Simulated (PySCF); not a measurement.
Choosing a molecule for a target property.

All species are isolated and taken at one optimised geometry, non-relativistic unless stated. Electronic properties by PySCF.

The conformers computed, where there is a choice (atom-mapped SMILES and torsion angles):
- `[SiH3:1][O:2][SiH2:3][PH2:4]`: Si1–O2–Si3–P4 47°, H–P4–Si3–O2 81°, H–P4–Si3–O2 175°
- `[CH3:1]/[CH:2]=[N:3]/[OH:4]`: H–O4–N3–C2 180°
- `[CH3:1][CH2:2][CH2:3][GeH:4]1[CH:5]=[CH:6][CH:7]=[CH:8]1`: C1–C2–C3–Ge4 179°, C2–C3–Ge4–C5 -49°

Task: Wanted: smallest rotational constant below 1 GHz (PBE0-D3(BJ)/def2-SVP) and HOMO–LUMO gap below 9.7 eV (CAM-B3LYP/def2-SVPD), at PBE0-D3(BJ)/def2-SVP geometries. Which candidate meets both?
A. `C/C=N/O`
B. `[SiH3]O[SiH2]P`
C. `CC[CH2][GeH]1[CH]=CC=[CH]1`
D. `[SiH3][CH2][GaH2]`

Result: C. Computed values:
| species | smallest rotational constant | HOMO–LUMO gap |
| --- | --- | --- |
| CC[CH2][GeH]1[CH]=CC=[CH]1 | 0.861 GHz | 7.64 eV |
| [SiH3]O[SiH2]P | 1.340 GHz | 9.41 eV |
| [SiH3][CH2][GaH2] | 1.950 GHz | 8.63 eV |
| C/C=N/O | 4.021 GHz | 10.00 eV |

Task: Wanted: static isotropic polarisability between 70 au and 80 au (CAM-B3LYP/def2-SVPD) and electronic spatial extent ⟨r²⟩ about the centre of nuclear charge below 1000 bohr² (CAM-B3LYP/def2-SVPD), at PBE0-D3(BJ)/def2-SVP geometries. Which candidate meets both?
A. `[H][Ga]([H])[CH2][SiH3]`
B. `C[P+](C)(C)C`
C. `C/C=N/O`
D. `[nH]1c2c(cccc2cc1)F`
E. `[SiH3]O[SiH2]P`

Result: A. Computed values:
```
                species  static isotropic polarisability  electronic spatial extent ⟨r²⟩ about the centre of nuclear charge
                C/C=N/O                          40.8 au                                                          327 bohr²
           C[P+](C)(C)C                          66.7 au                                                          596 bohr²
[H][Ga]([H])[CH2][SiH3]                          71.3 au                                                          633 bohr²
         [SiH3]O[SiH2]P                          84.3 au                                                          891 bohr²
    [nH]1c2c(cccc2cc1)F                          98.4 au                                                         1232 bohr²
```

Wall times with 9 to 20 atoms in the input: PBE0-D3(BJ)/def2-SVP geometry optimisation (4 runs), 17 s to 7.8 min each; TDDFT CAM-B3LYP/def2-SVPD (6 runs), 15 s to 11 min each. They ran on one thread of various Arm Neoverse and Intel Xeon processors (where recorded). Each time covers all that its run computed. Some hosts were shared with other jobs.
